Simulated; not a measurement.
Z-matrix (Å, degrees):
```
C
Al 1 1.955
H 1 1.094 2 112.4
H 1 1.095 2 112.1 3 122.0
H 1 1.095 2 110.1 3 -119.0
C 2 1.955 1 123.4 3 -166.5
Cl 2 2.148 1 115.5 3 41.2
As 2 2.704 1 99.5 3 -58.5
H 6 1.095 2 112.2 1 44.7
H 6 1.094 2 112.3 1 166.6
H 6 1.095 2 110.1 1 -74.4
H 8 1.509 2 121.1 1 -126.8
H 8 1.506 2 117.8 1 114.3
H 8 1.510 2 121.4 1 -4.9
```

The species carries charge 0 and has multiplicity 1.

Problem. List the r2SCAN/def2-TZVPP orbital energies in eV (the Gaussian-basis code of the program). (Estimate.)

Solution. The program gave: Occupied: -11572.88, -2752.10, -1516.48, -1460.82, -1304.49, -1304.49, -1304.45, -271.95, -271.95, -253.51, -192.00, -191.93, -191.92, -189.78, -136.36, -136.36, -136.23, -109.95, -70.26, -70.13, -70.02, -43.22, -43.22, -43.12, -43.12, -43.07, -20.02, -17.75, -17.32, -17.15, -10.68, -10.68, -10.23, -9.79, -9.69, -9.54, -9.48, -8.36, -7.62, -7.53, -7.06, -6.39. Lowest empty: -0.98, -0.97, -0.32, 0.58, 1.41, 1.87, 2.00, 2.75.
